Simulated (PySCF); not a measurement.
Values are calculated unless marked as measured or tabulated.
# SiGeH3OF2

The system: SiGeH3OF2, a small molecule (built as: Ge site whose three back bonds go to OSiH3, F, F); neutral, doublet. The structure, one conformer, was relaxed in the gas phase by PBE0-D3(BJ)/def2-SVP. No frequency run checks that it is a minimum.

SMILES: [F][Ge]([F])[O][SiH3]

Coordinates in Å:
```
Ge1     1.700   -0.527   -0.465
O2      0.160    0.308   -0.510
Si3    -1.381    0.104    0.123
F4      2.221   -0.575    1.191
F5      2.836    0.505   -1.267
H6     -2.100   -0.966   -0.630
H7     -2.088    1.403   -0.033
H8     -1.303   -0.281    1.562
```

EPR values by unrestricted B3LYP, IGLO-III on F O Si, def2-TZVP-core on Ge, pcH-1 on H (-core: s and p functions uncontracted, three tight s functions added).

**Question.** Predict g and the largest hyperfine couplings. Where does the spin sit?

**Answer.** g = 1.9939, 1.9974, 2.0025. The spin sits on Ge1 (74 %, bonded to 2 F + 1 O) by Mulliken populations.
```
atom  isotope  isotropic (MHz)  dipolar, principal values (MHz)
  F5      19F            292.2            -197.2, -195.6, 392.8
  F4      19F            280.3            -193.1, -191.3, 384.4
 Ge1     73Ge           -588.8                -40.3, 20.0, 20.4
  O2      17O            -58.1                -49.4, 24.5, 24.9
  H7       1H             15.4                  -1.4, -0.7, 2.1
 Si3     29Si              4.6                   -2.4, 1.0, 1.4
```

**Question.** How do the isotropic couplings move with BHandHLYP?

**Answer.** F5 292.2 to 326.7 MHz, F4 280.3 to 319.2 MHz, Ge1 -588.8 to -620.7 MHz, O2 -58.1 to -64.1 MHz.

Hyperfine couplings lack scalar relativity, which matters from Cu on.

Run times: of two timed runs behind this (inputs of 8 atoms), the shorter took 1.8 min of wall time and the longer 2 min, on one thread of Arm Neoverse V1. The hosts were shared, so the times are rough.
